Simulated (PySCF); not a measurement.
Atom-mapped SMILES (the numbers label the heavy atoms): `[CH3:1][CH:2]1[CH2:3][GeH2:4][CH2:5]1`. Hydrogens are named by the atom that carries them. Ha(C3), Ha(Ge4), Ha(C5) are cis to C1 on the ring; Hb(C3), Hb(Ge4), Hb(C5) are trans to C1 on the ring.

Geometry: PBE0-D3(BJ)/def2-SVP; GIAO shifts from PySCF 2.14, gas phase, non-relativistic, averaged over equivalent atoms.

At PBE0/pcSseg-1 (159 basis functions, 33 s wall time on 1 thread of an Arm Neoverse N1, shared host):
| atoms | δ (ppm) |
| --- | --- |
| C2 | 35.2 |
| C1 | 26.3 |
| C3/C5 | 23.4 |
| Ge4 | -110.2 |
| Ha(Ge4) | 4.96 |
| Hb(Ge4) | 4.76 |
| H(C2) | 2.57 |
| Hb(C3)/Hb(C5) | 1.96 |
| H(C1) | 1.22 |
| Ha(C3)/Ha(C5) | 1.03 |

δ = σ(ref) − σ, references computed at the same level: 13C (184.41 ppm), 1H (31.27 ppm) against TMS; 73Ge (1330.28 ppm) against GeMe4.

Problem. Estimate the result of repeating the calculation with wB97X-D/pcSseg-2.

Solution. 
| atoms | δ at wB97X-D/pcSseg-2 | change |
| --- | --- | --- |
| C2 | 35.8 | +0.6 |
| C1 | 26.9 | +0.6 |
| C3/C5 | 23.2 | -0.2 |
| Ge4 | -114.8 | -4.6 |
| Ha(Ge4) | 4.85 | -0.11 |
| Hb(Ge4) | 4.72 | -0.04 |
| H(C2) | 2.61 | +0.04 |
| Hb(C3)/Hb(C5) | 1.88 | -0.08 |
| H(C1) | 1.19 | -0.03 |
| Ha(C3)/Ha(C5) | 1.01 | -0.02 |

Chemical shifts δ = σref − σ; TMS for 13C (σref 184.42) and 1H (σref 31.36); GeMe4 for 73Ge (σref 1329.95), all at this level.

The largest change is at Ge4 (germanium bonded to 2 C, 2 H, in a 4-membered ring). Cost: 347 basis functions, 2.7 min wall time on 1 thread of an Arm Neoverse N1, shared host. The order of the carbon signals is the same at both levels.

Relativistic effects, spin–orbit coupling among them, are left out; they matter for Ge and for the light atoms bonded to it.
